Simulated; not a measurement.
Question: These are the eigenvalues of the occupied orbitals of an atom or ion with whole-number occupations (eV). Calculated with a radial shooting solver on a logarithmic mesh with Libxc functionals: scalar-relativistic Kohn-Sham, PBE, spin-polarised, spherical densities, finite nucleus; Fermi nuclear charge, rms radius of each element as measured or else 0.836 A^(1/3) + 0.57 fm.

| orbital | eigenvalue |
|---|---|
| 1s down | -142853.5 |
| 1s up | -142853.5 |
| 2s up | -27841.97 |
| 2s down | -27841.94 |
| 2p up | -22439.96 |
| 2p down | -22439.93 |
| 3s up | -7430.157 |
| 3s down | -7429.062 |
| 3p up | -5958.526 |
| 3p down | -5957.357 |
| 3d up | -4841.404 |
| 3d down | -4840.479 |
| 4s up | -2193.401 |
| 4s down | -2192.734 |
| 4p up | -1713.742 |
| 4p down | -1713.189 |
| 4d up | -1287.934 |
| 4d down | -1287.302 |
| 4f up | -858.0868 |
| 4f down | -857.0548 |
| 5s up | -722.0804 |
| 5s down | -718.7954 |
| 5p up | -566.0648 |
| 5p down | -561.9592 |
| 5d up | -416.2049 |
| 5d down | -411.5536 |
| 6s up | -309.5496 |
| 6s down | -305.3203 |
| 5f up | -271.5644 |

Which element is it, and in what charge state? The configuration may be excited. Open shells, if any, are filled with parallel spins first.

Answer: Z = 100, fermium, charge +15: Fm15+ in [Hg] 5f5. The list shows which subshells hold electrons but not how many an open one holds; the 1s level, -5249.8 hartree, gives Z - s = 102.5 by -(Z - s)^2/2, which with screening and relativity narrows Z to a few neighbours, and the depths of the outer levels then fix element, charge and occupations together.

The calculation behind this took 0.3 s of wall time on one thread (processor not recorded).
